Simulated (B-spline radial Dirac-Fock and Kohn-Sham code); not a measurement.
## Characteristic X-ray lines: Pa³⁰⁺

System: Pa³⁰⁺, configuration [Kr] 4d10 4f14 5s1.

Calculated with a radial atomic solver, using Dirac-Fock ΔSCF + Breit + QED. A line energy is the difference of two single-hole energies; the list is a selection of electric-dipole transitions between resolved j subshells. Correlation and solid-state effects are left out.

```
 line  energy (eV)  wavelength (Å)
 Kβ2'     111667.8         0.11103
Kβ2''     111445.1         0.11125
  Kβ1     108461.4         0.11431
  Kβ3     107627.4         0.11520
  Kα1      95882.4         0.12931
  Kα2      92296.1         0.13433
  Lγ3      20168.7         0.61473
  Lγ2      19946.0         0.62160
  Lγ1      19630.9         0.63158
  Lβ3      16962.3         0.73094
  Lβ1      16730.2         0.74108
  Lβ7      16581.6         0.74772
```
